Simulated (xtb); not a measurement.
C5H11O3, charge -1, singlet, geometry from GFN2-xTB (a state made from the parent by changing its charge); GFN2-xTB run with xtb 6.7.1.

Here is a job for xtb.
```
$ xtb mol.xyz --gfn 2 --chrg -1 --json

# file mol.xyz
19

C     -3.93813186     0.42639056    -0.18092036
O     -2.66673274     0.37620914     0.39975709
C     -1.67106276    -0.04251117    -0.51103363
C     -0.30625530    -0.04512537     0.17319723
O      0.62913748    -0.50248614    -0.75970812
C      1.92040989    -0.78570668    -0.19492530
C      2.73596814     0.41856462     0.40718386
O      3.94841891     0.08901534     0.74170506
H     -4.25123502    -0.56067449    -0.54990048
H     -3.96872453     1.13338012    -1.02186076
H     -4.62798104     0.75731419     0.59446895
H     -1.89534388    -1.05535982    -0.88046116
H     -1.63840267     0.63301139    -1.37882993
H     -0.33803835    -0.70667956     1.05412469
H     -0.07216048     0.96936563     0.52334192
H      2.49653426    -1.20090522    -1.02455141
H      1.81384710    -1.56113191     0.57912330
H      2.65500603     1.24483778    -0.38776092
H      2.09434067     0.81526367     1.27726250
```

Problem. Write the output that xtb gives for this input, abridged.

Solution. 
```
   ID    Z sym.   atoms
    1    6 C      1, 3, 4, 6, 7
    2    8 O      2, 5, 8
    3    1 H      9-19

           -------------------------------------------------
          |                Calculation Setup                |
           -------------------------------------------------

           -------------------------------------------------
          |                 G F N 2 - x T B                 |
           -------------------------------------------------

          ...................................................
          :                      SETUP                      :
          :.................................................:
          :  # basis functions                  43          :
          :  # atomic orbitals                  43          :
          :  # shells                           27          :
          :  # electrons                        50          :
          :  max. iterations                   250          :
          :  Hamiltonian                  GFN2-xTB          :
          :  restarted?                      false          :
          :  GBSA solvation                  false          :
          :  PC potential                    false          :
          :  electronic temp.          300.0000000     K    :
          :  accuracy                    1.0000000          :
          :  -> integral cutoff          0.2500000E+02      :
          :  -> integral neglect         0.1000000E-07      :
          :  -> SCF convergence          0.1000000E-05 Eh   :
          :  -> wf. convergence          0.1000000E-03 e    :
          :  Broyden damping             0.4000000          :
          :  net charge                         -1          :
          :  unpaired electrons                  0          :
          ...................................................

 iter      E             dE          RMSdq      gap      omega  full diag
   1    -28.7476476 -0.287476E+02  0.500E+00   10.21       0.0  T
   2    -28.8816786 -0.134031E+00  0.253E+00    7.44       1.0  T
   3    -28.8854723 -0.379370E-02  0.125E+00    6.19       1.0  T
   4    -28.8858897 -0.417435E-03  0.242E-01    5.48       1.0  T
   5    -28.8860197 -0.129951E-03  0.781E-02    5.74       1.0  T
   6    -28.8860322 -0.124753E-04  0.382E-02    5.74       1.0  T
   7    -28.8860345 -0.233597E-05  0.800E-03    5.74       2.9  T
   8    -28.8860347 -0.159317E-06  0.283E-03    5.75       8.1  T
   9    -28.8860347 -0.305018E-07  0.128E-03    5.74      18.0  T
  10    -28.8860347 -0.225960E-08  0.383E-04    5.74      59.9  T
  11    -28.8860347 -0.425690E-09  0.137E-04    5.74     167.8  T

   *** convergence criteria satisfied after 11 iterations ***

         :::::::::::::::::::::::::::::::::::::::::::::::::::::
         ::                     SUMMARY                     ::
         :::::::::::::::::::::::::::::::::::::::::::::::::::::
         :: total energy             -28.652212244353 Eh    ::
         :: gradient norm              0.000102447224 Eh/a0 ::
         :: HOMO-LUMO gap              5.743983108202 eV    ::
         ::.................................................::
         :: SCC energy               -28.886081505624 Eh    ::
         :: -> isotropic ES            0.224507730977 Eh    ::
         :: -> anisotropic ES          0.006180728141 Eh    ::
         :: -> anisotropic XC         -0.003205836758 Eh    ::
         :: -> dispersion             -0.011677928712 Eh    ::
         :: repulsion energy           0.233869261271 Eh    ::
         :: add. restraining           0.000000000000 Eh    ::
         :: total charge              -1.000000000000 e     ::
         :::::::::::::::::::::::::::::::::::::::::::::::::::::

           -------------------------------------------------
          |                Property Printout                |
           -------------------------------------------------

    * Orbital Energies and Occupations

         #    Occupation            Energy/Eh            Energy/eV
      -------------------------------------------------------------
         1        2.0000           -0.6131999             -16.6860
       ...           ...                  ...                  ...
        13        2.0000           -0.3852454             -10.4831
        14        2.0000           -0.3790922             -10.3156
        15        2.0000           -0.3663493              -9.9689
        16        2.0000           -0.3499155              -9.5217
        17        2.0000           -0.3255122              -8.8576
        18        2.0000           -0.3211266              -8.7383
        19        2.0000           -0.3120094              -8.4902
        20        2.0000           -0.2926123              -7.9624
        21        2.0000           -0.2605504              -7.0899
        22        2.0000           -0.2486833              -6.7670
        23        2.0000           -0.2305888              -6.2746
        24        2.0000           -0.1056048              -2.8737
        25        2.0000           -0.1023828              -2.7860 (HOMO)
        26                          0.1087046               2.9580 (LUMO)
        27                          0.1891073               5.1459
        28                          0.1922262               5.2307
        29                          0.2138367               5.8188
        30                          0.2317538               6.3063
        31                          0.2458877               6.6909
        32                          0.2559389               6.9645
        33                          0.2626171               7.1462
        34                          0.2642810               7.1915
        35                          0.2874784               7.8227
        36                          0.3006426               8.1809
       ...                                ...                  ...
        43                          0.5947539              16.1841
      -------------------------------------------------------------
                  HL-Gap            0.2110875 Eh            5.7440 eV
             Fermi-level            0.0031609 Eh            0.0860 eV

     #   Z          covCN         q      C6AA      α(0)
     1   6 C        3.658     0.050    20.020     6.422
     2   8 O        1.701    -0.318    19.318     5.934
     3   6 C        3.708     0.085    19.310     6.281
     4   6 C        3.696     0.098    19.117     6.255
     5   8 O        1.699    -0.358    20.030     6.042
     6   6 C        3.687     0.064    19.693     6.352
     7   6 C        3.647     0.184    17.965     6.090
     8   8 O        0.855    -0.761    30.428     7.396
     9   1 H        0.923     0.020     2.727     2.583
    10   1 H        0.923     0.022     2.707     2.573
    11   1 H        0.925     0.048     2.344     2.394
    12   1 H        0.923     0.021     2.721     2.580
    13   1 H        0.923     0.023     2.683     2.562
    14   1 H        0.923     0.020     2.736     2.587
    15   1 H        0.923     0.030     2.592     2.518
    16   1 H        0.924     0.022     2.708     2.574
    17   1 H        0.923    -0.012     3.284     2.834
    18   1 H        0.912    -0.114     6.086     3.859
    19   1 H        0.911    -0.123     6.432     3.967

 Mol. C6AA /au·bohr⁶  :       3134.357548
 Mol. C8AA /au·bohr⁸  :      62928.342941
 Mol. α(0) /au        :         81.801747

Wiberg/Mayer (AO) data.
largest (>0.10) Wiberg bond orders for each atom

 ---------------------------------------------------------------------------
     #   Z sym  total        # sym  WBO       # sym  WBO       # sym  WBO
 ---------------------------------------------------------------------------
     1   6 C    3.960 --     2 O    1.007    11 H    0.981     9 H    0.976
                            10 H    0.976
     2   8 O    2.069 --     1 C    1.007     3 C    0.976
     3   6 C    3.947 --     4 C    0.991     2 O    0.976    13 H    0.969
                            12 H    0.968
     4   6 C    3.969 --     5 O    1.009     3 C    0.991    14 H    0.964
                            15 H    0.964
     5   8 O    2.041 --     4 C    1.009     6 C    0.929
     6   6 C    3.885 --    16 H    0.975    17 H    0.973     5 O    0.929
                             7 C    0.909
     7   6 C    3.976 --     8 O    1.217    18 H    0.915    19 H    0.912
                             6 C    0.909
     8   8 O    1.427 --     7 C    1.217
     9   1 H    1.000 --     1 C    0.976
    10   1 H    1.000 --     1 C    0.976
    11   1 H    0.997 --     1 C    0.981
    12   1 H    1.000 --     3 C    0.968
    13   1 H    0.999 --     3 C    0.969
    14   1 H    1.000 --     4 C    0.964
    15   1 H    0.999 --     4 C    0.964
    16   1 H    0.999 --     6 C    0.975
    17   1 H    1.000 --     6 C    0.973
    18   1 H    0.987 --     7 C    0.915
    19   1 H    0.985 --     7 C    0.912
 ---------------------------------------------------------------------------

Topologies differ in total number of bonds
Writing topology from bond orders to xtbtopo.mol

molecular dipole:
                 x           y           z       tot (Debye)
 q only:       -5.920      -0.301      -1.046
   full:       -6.443      -0.286      -1.194      16.671
molecular quadrupole (traceless):
                xx          xy          yy          xz          yz          zz
 q only:      -37.764      -3.271      20.202      -8.737      -1.227      17.562
  q+dip:      -45.808      -1.616      25.540      -9.580      -2.238      20.268
   full:      -44.050      -2.250      24.240      -9.341      -1.894      19.810

           -------------------------------------------------
          | TOTAL ENERGY              -28.652212244353 Eh   |
          | GRADIENT NORM               0.000102447224 Eh/α |
          | HOMO-LUMO GAP               5.743983108202 eV   |
           -------------------------------------------------

normal termination of xtb
```
